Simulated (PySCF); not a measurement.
**Nuclear repulsion and electron count by hand**

System: Cl2Sc (SMILES [Cl][Sc+][Cl]), charge +1, singlet, at a GFN2-xTB geometry (such geometries of metal compounds can be far from the true shape) (the multiplicity is a formal guess). Level: WB97X-V/6-31G* (PySCF). Sums are taken with unrounded values, so a last digit can differ.

Coordinates (Å):

```
atom         x         y         z
----  --------  --------  --------
Sc1    0.40622  -0.00029   0.42871
Cl2    1.19503   0.37581  -1.63460
Cl3   -1.69683  -0.37545   1.10502
```

### Question
Work out the nuclear repulsion energy and the numbers of alpha and beta electrons.

### Answer
In atomic units each pair adds Z_i Z_j / r_ij, with r in bohr (1 bohr = 0.529177 Å).
| pair | r (Å) | r (bohr) | Z_i Z_j | term (Eh) |
|---|---|---|---|---|
| Sc1-Cl2 | 2.2407 | 4.2344 | 357 | 84.3094 |
| Sc1-Cl3 | 2.2407 | 4.2344 | 357 | 84.3094 |
| Cl2-Cl3 | 4.0537 | 7.6605 | 289 | 37.7262 |
The sum is 206.3451 Eh; PySCF gives 206.3451 Eh. The atomic numbers add up to 55, so at charge +1 there are 54 electrons; multiplicity 1 means 0 unpaired, so 27 alpha and 27 beta.
